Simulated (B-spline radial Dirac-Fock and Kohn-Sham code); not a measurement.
# 6s photoionisation of No⁶⁺ near threshold

System: No⁶⁺ in the configuration [Rn] 5f10. The computed 6s threshold is 157.6 eV; without correlation, outer thresholds are uncertain by 1 to 2 eV. With an open shell the threshold is an average over the terms of the final ion.

Calculated with a radial atomic solver, using the independent-particle Dirac-Slater model, thresholds from Dirac-Fock. Interchannel coupling and autoionising resonances are not included, so magnitudes near threshold are approximate.

```csv
kinetic energy (eV),σ (Mb),β
1.5,0.0749,-0.77
1.9,0.0745,-0.77
2.3,0.0741,-0.77
2.9,0.0736,-0.77
3.7,0.0729,-0.76
4.6,0.0721,-0.76
5.7,0.0711,-0.76
7.2,0.0699,-0.75
9.0,0.0685,-0.75
11.2,0.0668,-0.74
14.0,0.0647,-0.73
17.5,0.0624,-0.71
21.9,0.0597,-0.69
27.4,0.0566,-0.66
34.2,0.0531,-0.63
42.8,0.0493,-0.58
53.5,0.0453,-0.52
66.9,0.0411,-0.43
83.7,0.0368,-0.34
104.7,0.0326,-0.22
130.9,0.0286,-0.09
163.6,0.0248,0.05
204.6,0.0212,0.20
255.8,0.0178,0.36
319.9,0.0146,0.50
400.0,0.0119,0.65
```

The cross section shows no minimum in this range. It is largest at the lowest energy, 0.0749 Mb. β ranges from -0.77 (at 1.5 eV) to 0.65.

Run: 12 s of CPU time on 1 thread of Intel(R) Xeon(R) Platinum 8375C CPU @ 2.90GHz (shared host), peak memory 0.45 GiB.
